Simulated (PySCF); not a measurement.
Radial density of At (astatine, neutral)

TPSSh, [Xe] 4f14 5d10 6s2 6p5, 2P determinant. Calculation: PySCF 2.14, in aug-cc-pVTZ-PP with one added diffuse shell each of d, f type with ECP60MDF (6s5p5d3f, 67 functions); a scalar-relativistic core potential. This is the valence pseudo-density: the core potential removes the inner electrons and smooths the orbitals near the nucleus.

| r (bohr) | 4πr²ρ (e/bohr) | 4πr²(ρα − ρβ) |
| --- | --- | --- |
| 0.00549 | 1.321e-05 | 0.0000 |
| 0.00924 | 3.375e-05 | 0.0000 |
| 0.0155 | 7.396e-05 | 0.0000 |
| 0.0261 | 0.0001255 | 0.0000 |
| 0.0439 | 0.0001846 | 0.0000 |
| 0.0739 | 0.0003475 | 0.0000 |
| 0.124 | 0.002215 | 0.0000 |
| 0.209 | 0.02828 | 0.0002 |
| 0.352 | 0.7453 | 0.0053 |
| 0.592 | 13.22 | 0.0828 |
| 0.995 | 21.17 | -0.0099 |
| 1.67 | 6.609 | 0.3731 |
| 2.82 | 2.354 | 0.3828 |
| 4.74 | 0.2397 | 0.0375 |
| 7.97 | 0.002777 | 0.0001 |

Energies and moments cover only the electrons outside the core potential. Spin-orbit coupling, absent here, splits the open shell strongly.

Problem. Where is the radial spin density 4πr²(ρα − ρβ) most negative, and why is it negative at all?

Solution. Around r = 0.995 bohr, down to -0.0099 e/bohr: exchange with the open shell polarises the paired shells in an unrestricted calculation.
